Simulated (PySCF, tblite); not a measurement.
C₄H₁₂OSSi₂.
Cartesian coordinates in Å at the GFN2-xTB level; atoms count from 1:
```
atom  x, y, z in Å
C1     0.473   -1.655   -0.705
C2     0.252   -0.944    0.625
S3     1.798   -0.898    1.608
Si4    2.920    0.678    0.635
C5    -0.179    0.484    0.416
O6     0.593    1.294   -0.063
C7    -1.566    0.840    0.774
Si8   -2.694    0.615   -0.768
H9     0.906   -2.636   -0.523
H10    1.155   -1.082   -1.329
H11   -0.471   -1.776   -1.235
H12   -0.467   -1.494    1.235
H13    2.968    0.464   -0.801
H14    2.533    1.978    1.154
H15    4.231    0.336    1.190
H16   -1.606    1.892    1.054
H17   -1.937    0.231    1.594
H18   -2.080    1.293   -1.905
H19   -2.849   -0.816   -1.035
H20   -3.984    1.208   -0.419
```

The calculation used PBE0/pcSseg-1 in PySCF (dipole) on a GFN2-xTB geometry, gas phase.

Masses are those of the commonest isotopes; rigid-rotor values at the optimised geometry. The values belong to one conformer with, in the numbering `[CH3:1][C@@H:2]([S:3][SiH3:4])[C:5](=[O:6])[CH2:7][SiH3:8]`, C1–C2–S3–Si4 77°, C1–C2–C5–O6 -67°, C2–C5–C7–Si8 -91°.

(1) What are A, B and C (GHz)?

(2) Classify the top.

(3) Is it planar, by Δ = Ic − Ia − Ib?

(4) Give the other two planar moments, Paa and Pbb, and the rms extents of the mass along the axes.

(5) Where do the levels up to J = 5 lie, in cm⁻¹?

(6) Which types of transition are allowed, and where do some lines up to J = 5 fall?

(7) Estimate the classical rotational partition function at 10 K, 25 K and 500 K.

Answers

(1) Ia = 220.02, Ib = 768.14, Ic = 841.43 u·Å²; 505379 MHz·u·Å²/I gives 2297, 657.9 and 600.6 MHz, that is A = 2.2970, B = 0.6579, C = 0.6006 GHz.

(2) A near-prolate asymmetric top. Ray's parameter κ = (2B − A − C)/(A − C) = -0.932; −1 is the prolate and +1 the oblate limit.

(3) Not planar: Δ = Ic − Ia − Ib = -146.72 u·Å². For a rigid frame Δ = −2 Σ m c², so Σ m c² = 73.36 u·Å² lies off the ab plane: 20.11 from hydrogen and 53.25 from heavier atoms. The atom farthest from that plane is 1.97 Å away.

(4) Paa = Σ m a² = (Ib + Ic − Ia)/2 = 694.78 and Pbb = Σ m b² = (Ia + Ic − Ib)/2 = 146.66 u·Å². With the mass M = 164.01 u, the rms extents √(P/M) along a, b and c are 2.06, 0.95, 0.67 Å.

(5) Above 0(0,0):
J = 1: 1(0,1) 0.0420, 1(1,1) 0.0967, 1(1,0) 0.0986
J = 2: 2(0,2) 0.1259, 2(1,2) 0.1787, 2(1,1) 0.1844, 2(2,1) 0.3485, 2(2,0) 0.3485
J = 3: 3(0,3) 0.2516, 3(1,3) 0.3017, 3(1,2) 0.3132, 3(2,2) 0.4744, 3(2,1) 0.4746, 3(3,1) 0.7526, 3(3,0) 0.7526
J = 4: 4(0,4) 0.4191, 4(1,4) 0.4657, 4(1,3) 0.4849, 4(2,3) 0.6423, 4(2,2) 0.6430, 4(3,2) 0.9206, 4(3,1) 0.9206, 4(4,1) 1.3099, 4(4,0) 1.3099
J = 5: 5(0,5) 0.6280, 5(1,5) 0.6707, 5(1,4) 0.6993, 5(2,4) 0.8521, 5(2,3) 0.8538, 5(3,3) 1.1307, 5(3,2) 1.1307, 5(4,2) 1.5199, 5(4,1) 1.5199, 5(5,1) 2.0205, 5(5,0) 2.0205
Those of J = 1 are B + C, A + C and A + B.

(6) The dipole components are |μa| = 3.68 D, |μb| = 0.98 D, |μc| = 0.07 D. The squared components, which scale the intensities, stand as 1.00 : 0.07 : 0.00 (a : b : c). Some lines, for components of 0.1 D or more:

```json
{"type": "b", "branch": "R", "J(Ka,Kc)": "4(1,3) ← 3(2,2)", "MHz": "314", "lower level (cm⁻¹)": "0.474"}
{"type": "a", "branch": "Q", "J(Ka,Kc)": "4(1,3) ← 4(1,4)", "MHz": "573", "lower level (cm⁻¹)": "0.466"}
{"type": "b", "branch": "R", "J(Ka,Kc)": "3(0,3) ← 2(1,2)", "MHz": "2187", "lower level (cm⁻¹)": "0.179"}
{"type": "a", "branch": "R", "J(Ka,Kc)": "3(2,1) ← 2(2,0)", "MHz": "3782", "lower level (cm⁻¹)": "0.349"}
{"type": "a", "branch": "R", "J(Ka,Kc)": "3(1,2) ← 2(1,1)", "MHz": "3861", "lower level (cm⁻¹)": "0.184"}
{"type": "b", "branch": "Q", "J(Ka,Kc)": "4(2,2) ← 4(1,3)", "MHz": "4741", "lower level (cm⁻¹)": "0.485"}
{"type": "a", "branch": "R", "J(Ka,Kc)": "5(4,2) ← 4(4,1)", "MHz": "6296", "lower level (cm⁻¹)": "1.310"}
{"type": "a", "branch": "R", "J(Ka,Kc)": "5(2,3) ← 4(2,2)", "MHz": "6319", "lower level (cm⁻¹)": "0.643"}
{"type": "a", "branch": "R", "J(Ka,Kc)": "5(1,4) ← 4(1,3)", "MHz": "6429", "lower level (cm⁻¹)": "0.485"}
{"type": "b", "branch": "R", "J(Ka,Kc)": "4(2,3) ← 3(1,2)", "MHz": "9865", "lower level (cm⁻¹)": "0.313"}
{"type": "b", "branch": "R", "J(Ka,Kc)": "5(2,4) ← 4(1,3)", "MHz": "11009", "lower level (cm⁻¹)": "0.485"}
{"type": "b", "branch": "R", "J(Ka,Kc)": "5(2,3) ← 4(1,4)", "MHz": "11633", "lower level (cm⁻¹)": "0.466"}
{"type": "b", "branch": "Q", "J(Ka,Kc)": "5(4,2) ← 5(3,3)", "MHz": "11670", "lower level (cm⁻¹)": "1.131"}
{"type": "b", "branch": "R", "J(Ka,Kc)": "4(3,1) ← 3(2,2)", "MHz": "13377", "lower level (cm⁻¹)": "0.474"}
{"type": "b", "branch": "R", "J(Ka,Kc)": "5(3,2) ← 4(2,3)", "MHz": "14642", "lower level (cm⁻¹)": "0.642"}
{"type": "b", "branch": "R", "J(Ka,Kc)": "5(5,0) ← 4(4,1)", "MHz": "21302", "lower level (cm⁻¹)": "1.310"}
```

(7) Point group C1, symmetry number σ = 1; q = (√π/σ)·√((kT/h)³/(ABC)), k/h = 20836.6 MHz/K: 5600 at 10 K, 22100 at 25 K, 1980000 at 500 K.

Its GFN2-xTB frequencies are all real (lowest 21 cm⁻¹). Constants of a rigid frame at the computed geometry: no zero-point averaging, no centrifugal distortion. A rigid rotor knows nothing of internal rotation, which can split or shift real lines.

Wall times with 20 atoms in the input: PBE0/pcSseg-1 NMR shielding in PySCF, 31 s, on one thread of Intel Xeon 6975P-C. The hosts were shared with other jobs, which can slow a run.
